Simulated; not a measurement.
Al(CNMe)H3 (C₂H₆AlN). Charge 0, multiplicity 1. Geometry PBE-D4/def2-SVP.

```xyz
10

Al   -0.771   -0.651   -2.219
C    -0.112   -0.088   -0.323
C     0.706    0.596    2.032
N     0.259    0.224    0.747
H     0.391    1.635    2.255
H     1.812    0.535    2.080
H     0.273   -0.084    2.793
H    -0.196   -2.162   -2.251
H    -0.001    0.459   -3.105
H    -2.362   -0.464   -2.008
```

Another isomer (singlet) lies 0.91 eV lower at PBE0-D4/def2-TZVP; other spin states weren't run for this one.

Question: Estimate the orbital energies around the gap (eV) with HF/STO-3G, HF/def2-TZVP, PBE0-D4/def2-SVP, PBE0-D4/def2-TZVP, CAM-B3LYP-D4/def2-TZVP.

Answer: 
| orbital | HF/STO-3G | HF/def2-TZVP | PBE0-D4/def2-SVP | PBE0-D4/def2-TZVP | CAM-B3LYP-D4/def2-TZVP |
| --- | --- | --- | --- | --- | --- |
| HOMO−13 | -78.35 | -85.70 | -72.37 | -72.20 | -73.61 |
| HOMO−12 | -78.31 | -85.63 | -72.23 | -72.07 | -73.47 |
| HOMO−11 | -78.31 | -85.63 | -72.23 | -72.07 | -73.47 |
| HOMO−10 | -34.68 | -36.24 | -28.08 | -28.30 | -29.87 |
| HOMO−9 | -27.94 | -29.23 | -22.82 | -22.92 | -24.53 |
| HOMO−8 | -20.15 | -21.46 | -16.74 | -16.78 | -18.33 |
| HOMO−7 | -17.71 | -18.55 | -14.50 | -14.47 | -16.06 |
| HOMO−6 | -17.71 | -18.55 | -14.50 | -14.47 | -16.06 |
| HOMO−5 | -15.72 | -17.86 | -13.20 | -13.23 | -14.92 |
| HOMO−4 | -13.06 | -14.40 | -11.12 | -11.08 | -12.55 |
| HOMO−3 | -13.06 | -14.40 | -11.12 | -11.08 | -12.55 |
| HOMO−2 | -10.50 | -12.85 | -9.19 | -9.28 | -10.79 |
| HOMO−1 | -7.58 | -10.44 | -7.29 | -7.34 | -8.72 |
| HOMO | -7.57 | -10.43 | -7.29 | -7.34 | -8.72 |
| LUMO | 7.24 | 2.64 | -1.08 | -1.14 | 0.00 |
| LUMO+1 | 7.24 | 2.70 | -1.08 | -1.14 | 0.00 |
| LUMO+2 | 12.84 | 2.70 | 0.93 | 0.29 | 0.99 |
| LUMO+3 | 14.55 | 3.52 | 1.51 | 1.20 | 2.01 |
| LUMO+4 | 15.92 | 4.59 | 2.72 | 1.85 | 2.69 |
| LUMO+5 | 16.91 | 4.77 | 2.73 | 2.35 | 3.17 |

Timing: 5 timed runs behind this (inputs of 10 atoms) took 0.1 to 2.9 s of wall time each (median 1.1 s), on 2 threads of Arm Neoverse V1. Of these: PBE0-D4/def2-SVP single point, 1.1 s; PBE0-D4/def2-TZVP single point, 2.4 s; CAM-B3LYP-D4/def2-TZVP single point, 2.9 s. Launch command: `dft run in.yaml --threads 2 --pin off --events-out ev --progress --plain --max-ram 4352MiB`. The times give a sense of scale, and aren't a controlled comparison. The hosts were shared, and the program was a development build.
